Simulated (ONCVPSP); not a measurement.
# Transferability test, ONCV potential for Mg

- Element: Mg (Z = 12)
- Generator: ONCVPSP 4.0.1
- Type: optimised norm-conserving Vanderbilt (ONCV)
- Functional: PBE
- Relativity: scalar-relativistic
- Frozen core: [He]
- Valence charge: 10
- Reference configuration: 2s2 2p6 3s1.75 3p0.25
- Partial waves: 2s+3s: rc 1.25 bohr, ncon 3, nbas 6, qcut 9.7 1/bohr, 2 projectors; 2p+3p: rc 1.15 bohr, ncon 3, nbas 7, qcut 12 1/bohr, 2 projectors; d scattering state at 0.08 Ha: rc 1.35 bohr, ncon 3, nbas 6, qcut 7 1/bohr, 2 projectors, debl 1.2 Ha
- Local potential: polynomial inside 0.90 bohr (lpopt 3, dvloc0 0 Ha)
- Core correction: none

Energies are relative to the spin-unpolarised reference configuration 2s2 2p6 3s1.75 3p0.25; without spin polarisation the order of configurations can differ from experiment. Not all tests gave a result: 1 of 4 tests not solved or not reliable.

```csv
valence configuration,charge,ΔE all-electron (eV),error AE − PS (meV)
2s2 2p6 3s2 3p0,0,-0.851,0.0
2s2 2p6 3s1 3p0,+1,7.109,-0.1
2s1 2p6 3s2 3p0,+1,90.619,-307
```

The ONCVPSP run behind this took 3 s of wall time on one thread (processor not recorded).
